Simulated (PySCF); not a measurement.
C4H11NSi, SMILES C[SiH2]N=C(C)C.

Coordinates come from a B3LYP-D3(BJ)/def2-SVP optimisation. The geometry has at least one imaginary mode, so it is a saddle point at that level. The structure was generated by enumeration, and PubChem lists no compound with its InChIKey, so it may never have been made. Other conformers were not sampled.

Two levels are set side by side: TDA-PBE/def2-SVPD (PySCF) and TDA-LC-ωPBE/def2-SVPD (PySCF). Vertical, same geometry. The lowest singlet is HOMO→LUMO 100 % with PBE and HOMO→LUMO 95 % with the other functional; states are paired by order. Differences are taken from unrounded values.

```csv
quantity,TDA-LC-ωPBE
lowest singlet excitation (eV),4.29
lowest triplet excitation (TDA) (eV),3.71
first bright state (f over 0.05) (eV),7.74
its oscillator strength,0.63
```

Q: What does TDA-PBE give, and how far is it from TDA-LC-ωPBE? (An estimate is asked for; the answer gives what the named calculation found.)

A: 
| quantity | TDA-PBE | TDA-PBE minus TDA-LC-ωPBE |
|---|---|---|
| lowest singlet excitation (eV) | 3.97 | -0.32 |
| lowest triplet excitation (TDA) (eV) | 3.46 | -0.25 |
| first bright state (f over 0.05) (eV) | 5.68 | -2.06 |
| its oscillator strength | 0.07 | -0.56 |

Functionals without exact exchange tend to place singlet excitations lower, as here. Differences between two approximate levels are no errors against the true value.

Rough cost on one machine, each run with all the roots and properties that it gave: TDA-LC-ωPBE against TDA-PBE about 3 times.
